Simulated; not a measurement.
The numbers below are computed, except where a source is named.
Question: The uranium ion U5+, configuration [Rn] 5f1. Level of theory: scalar-relativistic Kohn-Sham, BLYP, spin-polarised, spherical densities, finite nucleus; open shells are filled with parallel spins first (spin-orbit coupling, left out, can overturn this in heavy ions); Fermi nuclear charge, rms radius 5.8571 fm (a radial shooting solver on a logarithmic mesh with Libxc functionals). Some entries of the table are withheld. Estimate them.

orbital,occ.,eigenvalue (hartree),r(max) (bohr),<r> (bohr)
1s down,1,-4262.377,0.008131,0.01366
1s up,1,-4262.377,0.008131,0.01366
2s up,1,-798.7710,0.04832,0.05733
2s down,1,-798.7709,0.04832,0.05733
2p up,3,-664.5130,0.04127,0.05340
2p down,3,-664.5129,0.04127,0.05340
3s up,1,-203.2606,0.1367,0.1479
3s down,1,-203.2566,0.1367,0.1479
3p up,3,-165.9663,0.1395,0.1521
3p down,3,-165.9621,0.1395,0.1521
3d up,5,-133.4750,0.1140,0.1383
3d down,5,-133.4718,0.1140,0.1383
4s up,1,-53.33670,0.3045,0.3203
4s down,1,-53.33404,0.3045,0.3203
4p up,3,-41.14436,0.3253,0.3449
4p down,3,-41.14213,0.3253,0.3449
4d up,5,-28.83377,0.3284,0.3580
4d down,5,-28.83133,0.3284,0.3580
4f up,7,-15.78759,0.2853,0.3545
4f down,7,-15.78372,0.2854,0.3544
5s up,1,-13.45595,0.6329,0.6664
5s down,1,-13.44233,0.6328,0.6660
5p up,3,-9.67465,0.7029,0.7491
5p down,3,-9.65658,0.7025,0.7486
5d up,5,-5.67218,0.7939,0.8753
5d down,5,-5.64965,0.7933,0.8747
6s up,1,(1),1.325,1.417
6s down,1,(2),1.326,1.419
6p up,3,-2.63516,1.550,(3)
6p down,3,-2.61783,1.552,(4)
5f up,1,-2.03014,(5),1.261
5f down,0,-2.00653,(6),1.264

Answer: 
(1) 6s up eigenvalue (hartree): -3.63645
(2) 6s down eigenvalue (hartree): -3.61406
(3) 6p up <r> (bohr): 1.678
(4) 6p down <r> (bohr): 1.683
(5) 5f up r(max) (bohr): 1.021
(6) 5f down r(max) (bohr): 1.020

Cost: the calculation behind this took 0.34 s on one thread (processor not recorded).
